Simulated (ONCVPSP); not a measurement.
Logarithmic derivatives: protactinium, ONCV

ONCVPSP 4.0.1 input, shortened (lines: element, Z, core and valence counts, functional; n l f; lmax; l rc ep ncon nbas qcut; lloc lpopt rc5 dvloc0; l nproj debl; icmod fcfact rcfact), LDA (Perdew-Wang 92), scalar-relativistic:

```
  Pa 91.00   13    5  -001012      upf
    1    0    2.00
    2    0    2.00
    2    1    6.00
    3    0    2.00
    3    1    6.00
    3    2   10.00
    4    0    2.00
    4    1    6.00
    4    2   10.00
    4    3   14.00
    5    0    2.00
    5    1    6.00
    5    2   10.00
    5    3    2.00
    6    0    2.00
    6    1    6.00
    6    2    2.00
    7    0    1.00
    3
    0    2.10    0.00    4    9    4.90
    1    2.05    0.00    3    7    1.90
    2    4.00    0.00    4    9    4.50
    3    1.70    0.00    5   10   10.30
    3    5    1.70    0.00
    0    2    2.30
    1    2    0.80
    2    2    3.50
    3    0    1.50
    3    2.50    1.65
```

The phase is arctan(r·R′/R) of the radial function R(r), unwrapped; energies in Ha, scanned from -3 to 5 Ha. A pole is an energy at which the radial function vanishes at the test radius. The pseudo phase is shifted by a multiple of π to meet the all-electron one at the reference energy, and phase errors are pseudo minus all-electron; the curves can meet again beyond the range given. Levels narrower than the energy grid can be missing from the lists of poles.

Task: For each channel, where are the poles, and over which energies does the pseudopotential scatter like the atom?

Result:

```csv
channel,radius (bohr),reference energy (Ha),"poles, all-electron","poles, pseudo",unbroken range about the reference energy with phases within 0.05 rad,phase error 1 Ha above the reference energy (rad)
s,2.13,-0.15,-1.12,-1.12,the whole range,-0.001
p,2.08,-0.80,0.44,0.44,the whole range,+0.000
d,4.06,-0.08,"0.09, 1.52, 3.82","0.08, 1.46, 3.83",below 0.4,-0.029
f,1.73,-0.06,0.87,0.89,below 2.3,+0.007
```

Note: ghosts flagged at negative energy: s at -163.0 eV, p at -9.1 eV; GHOST(+) flagged for d at 93.6 eV. A true bound ghost makes a file unfit for plane-wave use.

Phases in the p channel:

| E (Ha) | all-electron | pseudo |
| --- | --- | --- |
| -2.98 | 1.214 | 1.213 |
| -2.76 | 1.176 | 1.175 |
| -2.54 | 1.126 | 1.125 |
| -2.32 | 1.057 | 1.056 |
| -2.10 | 0.954 | 0.953 |
| -1.88 | 0.789 | 0.788 |
| -1.66 | 0.504 | 0.502 |
| -1.44 | 0.024 | 0.022 |
| -1.22 | -0.542 | -0.543 |
| -1.00 | -0.941 | -0.941 |
| -0.78 | -1.169 | -1.169 |
| -0.56 | -1.307 | -1.307 |
| -0.34 | -1.397 | -1.398 |
| -0.12 | -1.461 | -1.461 |
| 0.10 | -1.511 | -1.511 |
| 0.32 | -1.551 | -1.551 |
| 0.54 | -1.585 | -1.585 |
| 0.76 | -1.617 | -1.617 |
| 0.98 | -1.646 | -1.646 |
| 1.20 | -1.676 | -1.675 |
| 1.42 | -1.707 | -1.706 |
| 1.64 | -1.741 | -1.739 |
| 1.86 | -1.780 | -1.778 |
| 2.08 | -1.827 | -1.824 |
| 2.30 | -1.888 | -1.883 |
| 2.52 | -1.972 | -1.965 |
| 2.74 | -2.096 | -2.085 |
| 2.96 | -2.300 | -2.282 |
| 3.18 | -2.653 | -2.625 |
| 3.40 | -3.194 | -3.166 |
| 3.62 | -3.713 | -3.701 |
| 3.84 | -4.037 | -4.038 |
| 4.06 | -4.223 | -4.229 |
| 4.28 | -4.338 | -4.346 |
| 4.50 | -4.415 | -4.424 |
| 4.72 | -4.469 | -4.480 |
| 4.94 | -4.510 | -4.522 |

The ONCVPSP run behind this needed 6.4 s of wall time on one thread (processor not recorded).
